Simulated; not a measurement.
Reactions of `C[O][InH][Cl]`.

Program: an electronic-structure code. Geometries: PBE0-D4/def2-TZVP. ΔE: electronic, gas phase. CBS: MP2 limit from def2 TZ/QZ plus the TZ coupled-cluster correction, frozen cores. This one scheme is used for every species. Elements past krypton have def2 core potentials. For Ge, In, Sn outer-core shells are correlated without core-valence functions, which leaves a few kJ/mol of doubt a bond. Scalar relativity is left out up to krypton. Each species was taken in one conformer, which may not be the lowest.

(1) Order these by ΔE at CCSD(T)/CBS, lowest first. (Estimate.)
A. `C[O][InH][Cl]` + `FB1CO1` → `[Cl][InH2]` + `COC1OB1F`
B. `C[O][InH][Cl]` + `C#C` → `C#[C][InH][Cl]` + CH₃OH
C. `C[O][InH][Cl]` + H₂ → `[Cl][InH2]` + CH₃OH
D. `C[O][InH][Cl]` + `C[N](C)[SnH2][OH]` → `C[O][In]([CH3])[Cl]` + `C[NH][SnH2][OH]`
E. `C[O][InH][Cl]` + `N[BH][GeH3]` → `CN[BH][GeH3]` + `[OH][InH][Cl]`
F. `C[O][InH][Cl]` + `[F][GeH2][Cl]` → `C[O][In]([Cl])[Cl]` + `[F][GeH3]`

Largest T1 diagnostic: 0.016, for `C[O][InH][Cl]`.

Answers

(1) D (-15.5 kcal/mol), E (-7.3 kcal/mol), F (-5.0 kcal/mol), B (+1.5 kcal/mol), C (+4.0 kcal/mol), A (+17.3 kcal/mol).

Wall times of runs on species here: PBE0-D4/def2-TZVP vibrational analysis (12 runs), 0.15 s to 2.7 min each. They ran on 2 to 4 threads of various AMD EPYC, Arm Neoverse and Intel Xeon processors (where recorded). Some shared hosts; development build.
